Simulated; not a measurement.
`CC[Si](F)(F)Cl` + `N=C[SiH3]` → `C/N=C\[SiH3]` + `C[Si](F)(F)Cl` at 298.15 K and 1 bar (substitution at a C–C bond).

Computed with an electronic-structure code on PBE0-D4/def2-TZVP structures; ΔE is electronic, products minus reactants. CCSD(T)/CBS adds triple-zeta CCSD(T) − MP2 to the extrapolated MP2 energy (def2 sets, frozen cores). One conformer a species, not always the lowest.

```csv
species,CCSD(T)/CBS energy (Eh),H − E (kJ/mol),S (J/(mol·K))
`CC[Si](F)(F)Cl`,-1027.77234,217.3,368.8
`N=C[SiH3]`,-384.79808,160.3,287.4
`C/N=C\[SiH3]`,-424.05135,237.2,317.7
`C[Si](F)(F)Cl`,-988.51588,137.6,336.0
```

H − E and S are ideal-gas, rigid-rotor, harmonic terms from PBE0-D4/def2-TZVP, for one conformer and one mirror image of each species. 1 Eh = 2625.50 kJ/mol, R = 8.31446 J/(mol·K).

Task: By hand: ΔE, ΔH, ΔS and ΔG.

Result: ΔE = (-424.05135) + (-988.51588) − (-1027.77234) − (-384.79808) = 0.00319 Eh = 8.4 kJ/mol. Δ(H − E) = 237.2 + 137.6 − 217.3 − 160.3 = -2.8, so ΔH = 5.6 kJ/mol. ΔS = 317.7 + 336.0 − 368.8 − 287.4 = -2.5 J/(mol·K). ΔG = 5.6 − 298.15 × (-2.5)/1000 = 6.3 kJ/mol.

Task: By hand: the equilibrium constant, and the temperature at which ΔG would vanish if ΔH and ΔS stayed fixed.

Result: log₁₀ K = −ΔG/(RT ln 10) = -1.1. ΔH and −TΔS have one sign here, so there is no such temperature. One of them is within its doubt of zero, so this could turn.

The number of gas molecules stays the same, so ΔS is small and ΔH decides. A doubt of 5 kJ/mol in ΔE shifts log₁₀ K by 0.9 here. Other conformers and mirror images would add mixing entropy, several J/(mol·K) or more a flexible species. These are equilibria of isolated gas molecules and say nothing of rates. Largest T1 diagnostic: 0.012 (customary marks: 0.02 for closed shells, 0.045 for open ones).

Wall times of runs on species here (8 to 11 atoms): PBE0-D4/def2-TZVP relaxation (4 runs), 12 to 32 s each; PBE0-D4/def2-TZVP vibrational analysis (4 runs), 52 s to 3.8 min each. They ran on 2 to 4 threads of various Arm Neoverse and Intel Xeon processors. The hosts were shared with other jobs. The program was a development build.
